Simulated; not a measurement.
Reaction (ligand exchange at the Sn–Br bond): `[Cl][SnH2][Br]` + `FCS` → `FC[S][SnH2][Cl]` + HBr

Isolated molecules relaxed with PBE0-D4/def2-TZVP; ΔE leaves out vibrations. CCSD(T)/CBS is the MP2 limit (def2-TZVPP, def2-QZVPP) plus CCSD(T) − MP2 in def2-TZVPP, frozen cores. Functionals use def2-TZVPP. B3LYP here is the variant with VWN-RPA as its local correlation; programs differ in this. def2 core potentials past Kr. For Br, Sn outer-core shells are correlated without core-valence functions, which leaves a few kJ/mol of doubt a bond. Scalar relativity is left out up to krypton. One conformer a species, not always the lowest.

`[Cl][SnH2][Br]`:

```xyz
5

Cl   -1.132   -0.505   -1.830
Sn   -0.081   -0.073    0.191
Br    1.935    1.252   -0.314
H     0.410   -1.562    0.838
H    -1.131    0.887    1.115
```

`FCS`:

Cartesian coordinates in Å:
```
F 0.831 1.277 -0.124
C -0.220 0.414 0.073
S 0.298 -1.209 0.618
H -0.784 0.347 -0.858
H -0.854 0.814 0.867
H 0.729 -1.643 -0.577
```

`FC[S][SnH2][Cl]`:

Cartesian coordinates in Å:
```
F 1.527 -0.417 -1.399
C 0.301 0.178 -1.577
S -1.032 -0.745 -0.788
Sn -0.424 -0.391 1.499
Cl -0.143 1.918 1.714
H 0.070 0.192 -2.644
H 0.355 1.194 -1.183
H 1.079 -1.066 1.907
H -1.733 -0.863 2.471
```

HBr:

Z-matrix (Å, degrees):
```
Br
H 1 1.420
```

| level | ΔE (kJ/mol) | difference from CCSD(T)/CBS |
| --- | --- | --- |
| PBE-D4 | 36.7 | -4.0 |
| r2SCAN-D4 | 41.4 | 0.7 |
| PBE0-D4 | 40.5 | -0.2 |
| B3LYP-D4 | 40.5 | -0.2 |
| ωB97X-V | 43.2 | 2.5 |
| ωB97M-V | 42.0 | 1.3 |
| B2PLYP | 44.6 | 3.9 |
| PBE | 41.7 | 1.0 |
| r2SCAN | 42.9 | 2.2 |
| PBE0 | 45.1 | 4.4 |
| B3LYP | 48.5 | 7.8 |
| HF/def2-TZVPP | 61.4 | 20.7 |
| MP2/def2-TZVPP | 36.6 | -4.1 |
| SCS-MP2/def2-TZVPP | 40.3 | -0.4 |
| CCSD/def2-TZVPP | 41.2 | 0.5 |
| CCSD(T)/def2-TZVPP | 37.6 | -3.1 |
| HF/def2-QZVPP | 62.2 | 21.5 |
| MP2/def2-QZVPP | 38.7 | -2.0 |
| SCS-MP2/def2-QZVPP | 42.1 | 1.4 |
| HF/CBS(def2) | 62.3 | 21.6 |
| MP2/CBS(def2) | 39.7 | -1.0 |
| CCSD/CBS(def2) | 44.3 | 3.6 |
| CCSD(T)/CBS | 40.7 | 0 |

Largest T1 diagnostic among the species: 0.012.

From PBE to PBE0 (25 % exact exchange), in def2-TZVPP and without D4, ΔE moves by +3.4 kJ/mol. The D4 term adds −8.0 kJ/mol with B3LYP and −4.6 kJ/mol with PBE0; it sums over pairs of atoms, weighted by their polarisabilities, and B3LYP, whose exchange is more repulsive, gets the larger term. In def2-TZVPP, CCSD(T) changes the Hartree–Fock value by −23.7 kJ/mol (the triples alone add −3.6 kJ/mol) and MP2 changes it by −24.8 kJ/mol.

CCSD(T)/CBS has its own doubt, a few kJ/mol and more with outer-core shells, so smaller differences from it don't rank the levels.

Wall-clock times of runs on species here (2 to 9 atoms): PBE-D4/def2-TZVPP single point (4 runs), 0.55 to 4.9 s each on 2 to 4 threads; B97M-V/def2-TZVPP single point (3 runs), 1.4 to 19 s each on 2 threads; CCSD(T)/def2-QZVPP single point, 6.5 s on 2 threads; wB97M-V/def2-TZVPP single point (4 runs), 1.5 to 25 s each on 2 to 4 threads; MP2/def2-QZVPP single point (3 runs), 7 to 37 s each on 2 to 4 threads; PBE0-D4/def2-TZVP vibrational analysis (3 runs), 3.5 s to 1.7 min each on 2 threads. They ran on various AMD EPYC and Arm Neoverse processors (where recorded). Some hosts were shared with other jobs. The program was a development build.
